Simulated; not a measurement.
Start from `CC(C)(C)C1C=CC=C1` and change one atom or group to get `CC1C=CC=C1`.

PBE0-D4/def2-TZVP geometries, multiplicity 1.

```tsv
property	`CC(C)(C)C1C=CC=C1`
size of the dipole moment (ωB97M-V/def2-TZVPP) / D	0.41
HOMO energy (PBE0/def2-TZVPP) / eV	-6.29
HOMO–LUMO gap (B3LYP/def2-TZVPP) / eV	5.26
HOMO–LUMO gap (PBE/def2-TZVPP) / eV	3.75
HOMO–LUMO gap (ωB97M-V/def2-TZVPP) / eV	9.91
LUMO energy (PBE/def2-TZVPP) / eV	-1.54
```

Problem. Give the same properties after the change, and the shifts. (Estimate.)

Solution. The program gave:
| property | `CC1C=CC=C1` | shift |
| --- | --- | --- |
| size of the dipole moment (ωB97M-V/def2-TZVPP) / D | 0.46 | 0.05 |
| HOMO energy (PBE0/def2-TZVPP) / eV | -6.30 | -0.01 |
| HOMO–LUMO gap (B3LYP/def2-TZVPP) / eV | 5.32 | 0.06 |
| HOMO–LUMO gap (PBE/def2-TZVPP) / eV | 3.81 | 0.06 |
| HOMO–LUMO gap (ωB97M-V/def2-TZVPP) / eV | 9.98 | 0.07 |
| LUMO energy (PBE/def2-TZVPP) / eV | -1.49 | 0.05 |

Dipoles are sizes alone; their direction can turn.

Positive LUMOs are unbound, so they and the gaps depend on the basis.

B3LYP here is the variant with VWN-RPA as its local correlation; programs differ in this.

Wall-clock times of runs on species here (14 to 23 atoms): PBE0-D4/def2-TZVPP single point (2 runs), 9.5 to 13 s each on 4 threads, plus one NVIDIA H100 GPU for one of the runs; PBE0-D4/def2-TZVP vibrational analysis, 8.7 min on 4 threads. They ran on AMD EPYC or AMD EPYC 7R13. The hosts and some GPUs were shared, and the program was a development build.
